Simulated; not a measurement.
Computed with an electronic-structure code on PBE0-D4/def2-TZVP structures; ΔE is electronic, products minus reactants. CCSD(T)/CBS adds triple-zeta CCSD(T) − MP2 to the extrapolated MP2 energy (def2 sets, frozen cores). Functionals use def2-TZVPP. Scalar relativity is left out up to krypton. One conformer a species, not always the lowest.

Reaction (redistribution): `B[SiH2][SiH2]O` + `C[CH2][Zn][Cl]` → `[BH2][Zn][CH2]C` + `O[SiH2][SiH2]Cl`

CCSD(T)/CBS gives +17.5 kcal/mol.

Q: Another level gave +17.2 kcal/mol. Which?
A. HF/def2-TZVPP
B. B2PLYP/def2-TZVPP
C. r2SCAN-D4/def2-TZVPP
D. MP2/def2-TZVPP

A: B. B2PLYP 17.2, r2SCAN-D4 18.6, MP2/def2-TZVPP 16.1, HF/def2-TZVPP 19.6 kcal/mol.

Largest T1 diagnostic among the species: 0.014.

In def2-TZVPP, CCSD(T) changes the Hartree–Fock value by −2.4 kcal/mol (the triples alone add −0.2 kcal/mol) and MP2 by −3.5 kcal/mol.

Wall times of runs on species here: CCSD(T)/def2-TZVPP single point (2 runs), 42 s to 10 min each. They ran on 2 threads of Arm Neoverse V1 (where recorded). Some shared hosts; development build.
